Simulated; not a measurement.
C2H12CuNSSi2⁻, that is Cu(SMe2)(N(SiH3)2) with one electron more. Charge -1, multiplicity 2. Geometry r2SCAN-D4/def2-SVP, that of the neutral singlet; atoms count from 1.

```xyz
19

Cu   -0.268    0.361   -0.382
S     1.553    0.670   -1.489
C     2.139   -1.017   -1.851
C     2.771    1.162   -0.226
H     2.152   -1.627   -0.937
H     3.141   -0.967   -2.302
H     1.434   -1.450   -2.572
H     2.761    0.458    0.618
H     3.771    1.212   -0.681
H     2.478    2.161    0.126
N    -1.780    0.037    0.597
Si   -1.566   -1.123    1.849
Si   -3.198    0.939    0.221
H    -1.715   -0.568    3.240
H    -0.176   -1.698    1.777
H    -2.513   -2.289    1.765
H    -4.393    0.074   -0.073
H    -2.963    1.786   -0.996
H    -3.630    1.876    1.316
```

The highest occupied level of the charge -1 doublet lies above zero (up to 2.30 eV). By energy differences it is unbound by 1.08 eV (vertical, to the charge 0 singlet, at PBE0-D4/def2-SVP) and held by the finite basis.

Question: Estimate the Mulliken populations from the PBE0/def2-SVP orbitals of the program.

Answer: 
```
atom  charge (e)  spin (α − β)  d electrons
 Cu1       -0.48          0.82         9.72
  S2       -0.05          0.00            –
  C3       -0.09         -0.03            –
  C4       -0.09         -0.02            –
  H5        0.06          0.04            –
  H6        0.04          0.02            –
  H7        0.06          0.04            –
  H8        0.06          0.04            –
  H9        0.04          0.02            –
 H10        0.06          0.04            –
 N11       -0.74          0.01            –
Si12        0.54          0.01            –
Si13        0.54          0.00            –
 H14       -0.16          0.00            –
 H15       -0.16          0.02            –
 H16       -0.16          0.00            –
 H17       -0.16          0.00            –
 H18       -0.14          0.02            –
 H19       -0.16          0.00            –
```
Mulliken values and Mayer orders depend strongly on the basis.

Question: Where does the spin sit?

Answer: Summed by element: Cu 0.82, S 0.00, C -0.05, H 0.21, N 0.01, Si 0.01, of 1 unpaired in all. Largest on single atoms: Cu1 0.82, H7 0.04, H10 0.04.

Question: And the Mayer bond orders between bonded heavy atoms (over 0.3)?

Answer: Cu1–S2 0.51 (2.15 Å); Cu1–N11 0.63 (1.83 Å); S2–C3 0.96 (1.82 Å); S2–C4 0.96 (1.82 Å); N11–Si12 1.17 (1.72 Å); N11–Si13 1.17 (1.72 Å).
